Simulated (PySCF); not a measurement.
silylphosphine (H$_{5}$PSi), singlet, at a GFN2-xTB geometry. Base run: CASSCF(6,6)/def2-SVP in PySCF.

The PySCF input:
```python
from pyscf import gto, scf, mcscf
import numpy

mol = gto.M(
    atom='''
Si   -1.05826764    0.09678777    0.22000604
P     1.09945977   -0.07715081   -0.33815421
H    -1.78664864   -0.87305321   -0.59632582
H    -1.46920302    1.46352861   -0.09729460
H    -1.30963320   -0.17191890    1.63805364
H     1.31318546   -1.27594592    0.31720495
H     1.57614985    0.65962276    0.73059051
''',
    basis='def2-svp',
    verbose=4,
)

mf = scf.RHF(mol)
mf.kernel()
mc = mcscf.CASSCF(mf, 6, 6)
mc.fix_spin_(ss=0.0)
mc.kernel()
occ = numpy.linalg.eigvalsh(mc.fcisolver.make_rdm1(mc.ci, mc.ncas, mc.nelecas))[::-1]
ss = mc.fcisolver.spin_square(mc.ci, mc.ncas, mc.nelecas)[0]
print('natural occupations', occ.round(4), ' <S^2>', round(ss, 4))
```

Variants of this job, named by their change:

```
change                                            ΔE vs base (mEh)                           natural occupations  <S^2> of the state  core-seconds (rough)
------------------------------------------------  ----------------  --------------------------------------------  ------------------  --------------------
base                                                         0.000                 1.99 1.99 1.96 0.03 0.03 0.01                0.00                    10
conv_tol = 1e-5                                              0.001                 1.99 1.99 1.96 0.03 0.03 0.01                0.00                    10
active space = 10 electrons, 9 orbitals                    -17.033  2.00 2.00 1.98 1.98 1.96 0.03 0.03 0.01 0.01                0.00                    20
fix_spin_ = off                                              0.000                 1.99 1.99 1.96 0.03 0.03 0.01                0.00                    10
start = MP2 natural orbitals                                 0.000                 1.99 1.99 1.96 0.03 0.03 0.01                0.00                     4
state_average = 2 states                                         ?                                             -                   -                    30
active space = 6 electrons, 7 orbitals                           ?                                             ?                0.00                     9
solver = newton                                              0.000                 1.99 1.99 1.96 0.03 0.03 0.01                0.00                     5
orbitals = fixed (CASCI); correction = SC-NEVPT2            -209.7                 2.00 2.00 1.99 0.01 0.00 0.00                0.00                   0.7
correction = SC-NEVPT2                                           ?                 1.99 1.99 1.96 0.03 0.03 0.01                0.00                    10
active space = 4 electrons, 6 orbitals                       1.194                 1.98 1.96 0.02 0.02 0.01 0.01                0.00                     5
```

Task: What belongs in the gaps?

Result: 
- state_average = 2 states, ΔE vs base (mEh): 10.946
- active space = 6 electrons, 7 orbitals, ΔE vs base (mEh): -13.123
- active space = 6 electrons, 7 orbitals, natural occupations: 1.98 1.98 1.96 0.03 0.03 0.01 0.01
- correction = SC-NEVPT2, ΔE vs base (mEh): -212.0

Active orbitals are taken around the Fermi level unless the row says otherwise; CASSCF can end in different local minima, and two programs can end on different orbitals. State-averaged rows give the lowest state.
